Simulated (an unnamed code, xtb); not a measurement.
Worked example: C3H8BCl + SiH3(OH) → C3H9BO + SiH3Cl

Species: C3H8BCl `CC(C)BCl`, singlet; SiH3(OH) (silanol), singlet; C3H9BO `CC(C)BO`, singlet; SiH3Cl (chlorosilane) `[SiH3]Cl`, singlet. The partners trade Cl for OH: B–Cl and Si–OH bonds give way to B–OH and Si–Cl.

Shapes, held fixed at every level: PBE0-D4/def2-TZVP. Flexible molecules stand in one conformer, not always the lowest. Programs: unnamed code, xtb 6.7.1. The zero-point and thermal change to 298 K, harmonic and unscaled (PBE0-D4/def2-TZVP), is +4.1 kJ/mol.

At CCSD(T)/CBS estimate; 1 Eh = 2625.50 kJ/mol:

```
 species  energy (Eh)
 C3H8BCl  -603.588675
SiH3(OH)  -366.690417
  C3H9BO  -219.600436
  SiH3Cl  -750.696358
```

Work out ΔH(298 K) of the reaction at this level.


1. Products less reactants: (-219.600436) + (-750.696358) − [(-603.588675) + (-366.690417)] = -0.017702 Eh = -46.5 kJ/mol.
2. With the thermal change: -46.5 + (+4.1) = -42.4 kJ/mol.

Other levels give -56.5 (CCSD/def2-SVP) to -39.5 kJ/mol (MP2/def2-TZVPP). No measured value is set beside it here. The CBS estimate extrapolates MP2 from def2-TZVPP and def2-QZVPP and adds CCSD(T) − MP2 in the triple-zeta set, cores frozen.

Hardware: 1 to 4 threads of various Arm Neoverse and Intel Xeon processors (where recorded). The unnamed code was a development build.
